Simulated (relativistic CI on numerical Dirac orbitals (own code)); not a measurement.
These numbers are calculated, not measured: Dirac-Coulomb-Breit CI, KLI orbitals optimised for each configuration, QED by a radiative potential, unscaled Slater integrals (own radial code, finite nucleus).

CI space (outside the closed core [Ar] 3d10): 4s2.4p2, 4s2.4p.4d, 4s.4p3, 4s2.4d2, 4s2.4p.4f, 4p4, 4s.4p2.4d, 4s2.4f2, 4s.4p2.4f, 4s2.4d.4f, 4p2.4d2, 4s.4p.4d2, 4p2.4f2, 4p3.4d, 4s.4p.4d.4f, 4s2.4p.5s, 4s2.4d.5s, 4p3.4f, 4s.4p.4f2, 4s2.4f.5s, 4s2.4p.5p, 4p2.4d.4f, 4s.4p.4d.5s, 4s2.4p.5d, 4p3.5s, 4s.4p2.5s, 4s2.4p.5f, 4s.4p.4f.5s, 4s2.4p.5g, 4s2.5s2, 4s.4p2.5p, 4p2.4d.5s, 4s2.4p.6s, 4p2.4f.5s, 4s.4p2.5d, 4s2.4p.6p. Levels of other configurations are missing.

At this charge energies of transitions that change n are usually good to better than 1 %, and those within a shell (Δn = 0) to a few per cent.

Outline of the computed level scheme of Og LXXXVII. Lowest level of each configuration: 4s2.4p2 3P_0 at 0.00 eV; 4s.4p3 3P°_2 at 1533.60 eV; 4s2.4p.4d 3F°_2 at 1629.41 eV; 4s.4p2.4d 3D_1 at 1855.02 eV; 4s2.4p.4f 3G_3 at 2200.27 eV; 4s.4p2.4f 3F°_2 at 2426.86 eV; 4p4 3P_2 at 3101.17 eV.

Some strong electric-dipole decays among the lowest 45 levels: 4s2.4p.4d 3D°_1 → 4s2.4p2 3P_0 (1.1e+14 s⁻¹); 4s2.4p.4d 3P°_0 → 4s2.4p2 3P_1 (8.0e+13 s⁻¹); 4s2.4p.4d 3P°_1 → 4s2.4p2 3P_1 (7.3e+13 s⁻¹); 4s.4p3 1D°_2 → 4s2.4p2 1D_2 (6.5e+13 s⁻¹); 4s2.4p.4d 3F°_3 → 4s2.4p2 1D_2 (6.5e+13 s⁻¹); 4s2.4p.4d 3D°_2 → 4s2.4p2 1D_2 (5.9e+13 s⁻¹); 4s.4p3 3P°_1 → 4s2.4p2 1D_2 (5.7e+13 s⁻¹); 4p4 1S_0 → 4s.4p3 1P°_1 (5.1e+13 s⁻¹).

LS names give the leading component of a level, which can be under half, so a name can repeat, a term be missing and a line seem to break the LS rules.

The run behind this needed 2.9 s of wall time on one thread (processor not recorded).
